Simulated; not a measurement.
The gradient vanishes at this geometry of GaBr3 (point group D3h).

```xyz
4

Ga     0.0000     0.0000     0.0001
Br     2.1352    -0.4675    -0.6586
Br    -0.8018    -0.8502     1.9611
Br    -1.3334     1.3177    -1.3026
```
Charge 0, spin multiplicity 1.

Q: Minimum or saddle, according to PBE/def2-TZVP, restricted as run?

A: Minimum. Vibrational wavenumbers (cm⁻¹): 77, 77, 106, 217, 335, 335.
